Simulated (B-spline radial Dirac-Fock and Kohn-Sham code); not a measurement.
The computed values come from a radial finite-basis atomic code: Dirac-Fock (average of configuration) total-energy differences with a finite nucleus, the Breit interaction including its frequency dependence, and self-energy and vacuum-polarisation corrections. Free neutral atoms.

Q: Order these X-ray lines by photon energy, lowest first.
A. Re Kβ2'
B. Hg Kα2
C. Rn Kα1
D. Ta Kβ2'
E. Ac Kα2
F. Ra Kα2

A: D (67001.8 eV), B (68888.5 eV), A (71220.5 eV), C (83780.4 eV), F (85425.0 eV), E (87669.7 eV).
